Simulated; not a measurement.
The pair A = CH2O (SMILES C=O) (first 4 atoms), B = CHN (SMILES C#N); geometry from B3LYP-D3(BJ)/def2-TZVP.
(charge 0, multiplicity 1):
```xyz
7

C     -0.61914    -0.37478    -0.57036
O     -1.39325    -0.21363     0.33587
H     -0.95441    -0.37810    -1.62225
H      0.46163    -0.52699    -0.39655
C     -0.17016    -0.24941     3.19757
N      0.43950    -0.29032     4.16822
H     -0.72633    -0.21389     2.27671
```

Cores are frozen in the correlated methods. MP2 and its Hartree–Fock in aug-cc-pVQZ are density fitted.

The values were computed with Gaussian orbitals. Each number belongs to the level named beside it.

The counterpoise-corrected interaction energy is E(AB) − E(A in the pair's basis) − E(B in the pair's basis). Total energies (hartree):

| level | AB | A in the pair's basis | B in the pair's basis |
|---|---|---|---|
| HF/aug-cc-pVTZ | -206.8304572 | -113.9141230 | -92.9098351 |
| MP2/aug-cc-pVTZ | -207.5829138 | -114.3166531 | -93.2592927 |
| HF/aug-cc-pVQZ | -206.8431083 | -113.9214322 | -92.9151308 |
| MP2/aug-cc-pVQZ | -207.6398819 | -114.3486124 | -93.2840604 |
| MP2/aug-cc-pVDZ | -207.4071801 | -114.2191246 | -93.1816001 |
| CCSD(T)/aug-cc-pVDZ | -207.4553450 | -114.2454885 | -93.2034642 |

**Question.** Work out the counterpoise-corrected interaction energy at the basis-set limit: extrapolate the MP2 correlation part as X⁻³, take Hartree–Fock from the larger set, and add the CCSD(T) − MP2 difference of aug-cc-pVDZ.

**Answer.** 
1. Differences (1 hartree = 627.509 kcal/mol): HF/aug-cc-pVTZ -4.078; MP2/aug-cc-pVTZ -4.372; HF/aug-cc-pVQZ -4.107; MP2/aug-cc-pVQZ -4.524; MP2/aug-cc-pVDZ -4.051; CCSD(T)/aug-cc-pVDZ -4.011.
2. Correlation parts, MP2 less HF: -0.294 in aug-cc-pVTZ (X = 3), -0.417 in aug-cc-pVQZ (X = 4).
3. Limit (4³·(-0.417) − 3³·(-0.294))/(4³ − 3³) = -0.506; with HF/aug-cc-pVQZ it gives -4.613.
4. CCSD(T) less MP2 in aug-cc-pVDZ: 0.040.
Result: -4.57 kcal/mol, against -4.37 at MP2/aug-cc-pVTZ. It is an estimate of this method's limit, not of the exact value.
